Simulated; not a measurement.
Consider the substitution at a C–P bond: `CP(C)C` + `[OH][Mo]([OH])([F])([F])([F])[Cl]` → `C[O][Mo]([OH])([F])([F])([F])[Cl]` + `CPC`.

Computed with an electronic-structure code on PBE0-D4/def2-TZVP structures; ΔE is electronic, products minus reactants. CCSD(T)/CBS adds triple-zeta CCSD(T) − MP2 to the extrapolated MP2 energy (def2 sets, frozen cores). DFT in def2-TZVPP. B3LYP here is the variant with VWN-RPA as its local correlation; programs differ in this. Elements past krypton have def2 core potentials. For Mo outer-core shells are correlated without core-valence functions, which leaves a few kJ/mol of doubt a bond. Each species was taken in one conformer, which may not be the lowest.

```tsv
level	ΔE (kJ/mol)	difference from CCSD(T)/CBS
PBE-D4	32.8	2.9
r2SCAN-D4	34.5	4.6
PBE0-D4	34.2	4.3
B3LYP-D4	27.5	-2.4
ωB97X-V	31.3	1.4
ωB97M-V	36.5	6.6
B2PLYP	24.7	-5.2
PBE	32.5	2.6
r2SCAN	34.6	4.7
PBE0	34.1	4.2
B3LYP	27.0	-2.9
HF/def2-TZVPP	24.5	-5.4
MP2/def2-TZVPP	23.1	-6.8
SCS-MP2/def2-TZVPP	20.1	-9.8
CCSD/def2-TZVPP	26.7	-3.2
CCSD(T)/def2-TZVPP	24.9	-5.0
HF/def2-QZVPP	25.2	-4.7
MP2/def2-QZVPP	26.2	-3.7
SCS-MP2/def2-QZVPP	23.4	-6.5
HF/CBS(def2)	25.3	-4.6
MP2/CBS(def2)	28.1	-1.8
CCSD/CBS(def2)	31.7	1.8
CCSD(T)/CBS	29.9	0
```

Largest T1 diagnostic among the species: 0.025, so the coupled-cluster value is less sure than usual.

CCSD(T)/CBS has its own doubt, a few kJ/mol and more with outer-core shells, so smaller differences from it don't rank the levels.

Wall times of runs on species here (9 to 13 atoms): PBE0-D4/def2-TZVPP single point (4 runs), 1.4 to 11 s each on 2 to 4 threads, plus one NVIDIA H100 GPU for 2 of the runs; PBE0-D4/def2-TZVP vibrational analysis (3 runs), 53 s to 2.4 min each on 2 to 4 threads, plus one NVIDIA H100 GPU for one of the runs. They ran on AMD EPYC 7R13 or Arm Neoverse V1. The hosts and some GPUs were shared with other jobs. The program was a development build.
